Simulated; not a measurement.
Neutral oganesson, configuration [Rn] 5f14 6d10 7s2 7p6 (a chosen configuration; the ground configuration is not known). Method: scalar-relativistic Kohn-Sham, PBEsol, spin-polarised, spherical densities, finite nucleus; Fermi nuclear charge, rms radius 6.14 fm (estimated from 0.836 A^(1/3) + 0.57 fm); hard spherical wall at 7 bohr; computed with a radial shooting solver on a logarithmic mesh with Libxc functionals.

Unscreened Slater integrals over Kohn-Sham orbitals (hartree). They are taken over the spin-up orbitals. Empty in this configuration: 7d.

\begin{tabular}{lr}
integral & value \\ \hline
F0(7p,7p) & 0.33938 \\
F2(7p,7p) & 0.18493 \\
F0(7p,7s) & 0.39225 \\
G1(7p,7s) & 0.18428 \\
F0(7p,6d) & 0.41474 \\
F2(7p,6d) & 0.14163 \\
G1(7p,6d) & 0.053896 \\
G3(7p,6d) & 0.045479 \\
F0(7p,6p) & 0.42673 \\
F2(7p,6p) & 0.10718 \\
G0(7p,6p) & 0.015708 \\
G2(7p,6p) & 0.022189 \\
F0(7p,7d) & 0.25910 \\
F2(7p,7d) & 0.11946 \\
G1(7p,7d) & 0.11499 \\
G3(7p,7d) & 0.073689 \\
F0(7s,7s) & 0.50201 \\
F0(7s,6d) & 0.56597 \\
G2(7s,6d) & 0.18511 \\
F0(7s,6p) & 0.59922 \\
G1(7s,6p) & 0.079880 \\
F0(7s,7d) & 0.27306 \\
G2(7s,7d) & 0.022378 \\
F0(6d,6d) & 0.69280 \\
F2(6d,6d) & 0.37432 \\
F4(6d,6d) & 0.25508 \\
F0(6d,6p) & 0.77158 \\
F2(6d,6p) & 0.39452 \\
G1(6d,6p) & 0.45363 \\
G3(6d,6p) & 0.28897 \\
F0(6d,7d) & 0.27926 \\
F2(6d,7d) & 0.053486 \\
F4(6d,7d) & 0.020603 \\
G0(6d,7d) & 0.0084030 \\
G2(6d,7d) & 0.011084 \\
G4(6d,7d) & 0.0093672 \\
F0(6p,6p) & 0.89800 \\
F2(6p,6p) & 0.49322 \\
F0(6p,7d) & 0.28314 \\
F2(6p,7d) & 0.039323 \\
G1(6p,7d) & 0.015433 \\
G3(6p,7d) & 0.011024 \\
F0(7d,7d) & 0.22786 \\
F2(7d,7d) & 0.13365 \\
F4(7d,7d) & 0.092813 \\
\end{tabular}

Run time: the calculation behind this took 0.29 s on one thread (processor not recorded).
